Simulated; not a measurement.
Reaction (formal exchange of groups at a Ge–C bond): `[CH3][Ge]([OH])([OH])[Cl]` + `OCCCCl` → `[OH][Ge]([OH])([Cl])[Cl]` + `CCCCO`

Computed with an electronic-structure code on PBE0-D4/def2-TZVP structures; ΔE is electronic, products minus reactants. CCSD(T)/CBS is the MP2 limit (def2-TZVPP, def2-QZVPP) plus CCSD(T) − MP2 in def2-TZVPP, frozen cores. Functionals use def2-TZVPP. For Ge outer-core shells are correlated without core-valence functions, which leaves a few kJ/mol of doubt a bond. Scalar relativity is left out up to krypton. Each species was taken in one conformer, which may not be the lowest.

`[CH3][Ge]([OH])([OH])[Cl]`:

Cartesian coordinates in Å:
```
C 0.823 0.275 1.255
Ge -0.245 0.046 -0.323
O 0.775 0.345 -1.724
O -0.955 -1.565 -0.485
Cl -1.927 1.407 -0.349
H 1.286 1.261 1.238
H 1.598 -0.491 1.272
H 0.197 0.181 2.141
H 0.363 0.079 -2.549
H -1.915 -1.539 -0.477
```

`OCCCCl`:

```xyz
12

O    -0.836   -1.906    0.701
C    -0.319   -0.952   -0.203
C     0.033    0.285    0.591
C     0.699    1.363   -0.226
Cl   -0.380    2.027   -1.492
H    -1.159   -2.659    0.201
H     0.583   -1.334   -0.706
H    -1.051   -0.698   -0.978
H     0.725   -0.001    1.392
H    -0.868    0.678    1.070
H     1.583    0.990   -0.746
H     0.990    2.207    0.396
```

`[OH][Ge]([OH])([Cl])[Cl]`:

Z-matrix (Å, degrees):
```
Ge
O 1 1.743
Cl 1 2.116 2 107.1
O 1 1.752 2 107.4 3 121.5
Cl 1 2.133 2 112.4 3 -118.8
H 2 0.962 1 111.8 3 -157.2
H 4 0.961 1 113.3 2 160.8
```

`CCCCO`:

Cartesian coordinates in Å:
```
C -1.654 -0.675 -1.196
C -0.190 -0.456 -0.855
C 0.007 0.316 0.440
C 1.468 0.523 0.785
O 1.661 1.288 1.956
H -2.161 -1.241 -0.409
H -1.771 -1.227 -2.130
H -2.179 0.278 -1.305
H 0.319 -1.424 -0.782
H 0.300 0.083 -1.673
H -0.485 -0.222 1.262
H -0.481 1.294 0.373
H 1.966 1.077 -0.015
H 1.974 -0.451 0.864
H 1.226 0.837 2.684
```

```json
{"species": "`[CH3][Ge]([OH])([OH])[Cl]`", "ωB97X-V energy (Eh)": "-2728.66915"}
{"species": "`OCCCCl`", "ωB97X-V energy (Eh)": "-653.91967"}
{"species": "`[OH][Ge]([OH])([Cl])[Cl]`", "ωB97X-V energy (Eh)": "-3148.92757"}
{"species": "`CCCCO`", "ωB97X-V energy (Eh)": "-233.69019"}
```

Work out ΔE.

ΔE = (-3148.92757) + (-233.69019) − (-2728.66915) − (-653.91967) = -0.02894 Eh = -76.0 kJ/mol. CCSD(T)/CBS gives -72.1 kJ/mol.

Largest T1 diagnostic among the species: 0.011.

In def2-TZVPP, CCSD(T) changes the Hartree–Fock value by +10.0 kJ/mol (the triples alone add +1.1 kJ/mol) and MP2 changes it by +9.3 kJ/mol. From PBE to PBE0 (25 % exact exchange), in def2-TZVPP and without D4, ΔE moves by −3.8 kJ/mol.

Wall-clock times of runs on species here (7 to 15 atoms): PBE0-D4/def2-TZVPP single point (4 runs), 2.9 to 5.5 s each; wB97X-V/def2-TZVPP single point (4 runs), 7 to 10 s each; MP2/def2-QZVPP single point (4 runs), 20 to 39 s each; PBE0-D4/def2-TZVP relaxation (4 runs), 18 to 51 s each; PBE0-D4/def2-TZVP vibrational analysis (3 runs), 2.3 to 3.7 min each; CCSD(T)/def2-TZVPP single point (4 runs), 3 to 16 min each. They ran on 4 threads of Arm Neoverse V1 (where recorded). Some hosts were shared with other jobs. The program was a development build.
